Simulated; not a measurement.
Reaction (redistribution): trimethylsilanol + `F[CH]([SiH3])[Al]([F])[Cl]` → `C[Si](C)(C)[Al]([F])[Cl]` + `OC(F)[SiH3]`

Computed with an electronic-structure code on PBE0-D4/def2-TZVP structures; ΔE is electronic, products minus reactants. CCSD(T)/CBS is the MP2 limit (def2-TZVPP, def2-QZVPP) plus CCSD(T) − MP2 in def2-TZVPP, frozen cores. Functionals use def2-TZVPP. One conformer a species, not always the lowest.

```json
{"species": "`C[Si](C)(C)O`", "B2PLYP energy (Eh)": "-484.94855"}
{"species": "`F[CH]([SiH3])[Al]([F])[Cl]`", "B2PLYP energy (Eh)": "-1232.08536"}
{"species": "`C[Si](C)(C)[Al]([F])[Cl]`", "B2PLYP energy (Eh)": "-1211.48303"}
{"species": "`OC(F)[SiH3]`", "B2PLYP energy (Eh)": "-505.49656"}
```

(1) Work out ΔE.

Largest T1 diagnostic among the species: 0.012.

## Answers

(1) ΔE = (-1211.48303) + (-505.49656) − (-484.94855) − (-1232.08536) = 0.05432 Eh = +142.6 kJ/mol. CCSD(T)/CBS gives +143.6 kJ/mol.

From BLYP to BHLYP (50 % exact exchange), in def2-TZVPP and without D4, ΔE moves by +13.0 kJ/mol. At CCSD(T), def2-SVP lies −32.3 kJ/mol from the extrapolated value and def2-TZVPP −4.0 kJ/mol.

Wall-clock times of runs on species here: PBE0-D4/def2-TZVP vibrational analysis (4 runs), 2 to 2.6 min each. They ran on 2 to 4 threads of Arm Neoverse V1 or Arm Neoverse V2 (where recorded), plus one NVIDIA H100 GPU for 2 of the runs. Some shared hosts and GPUs; development build.
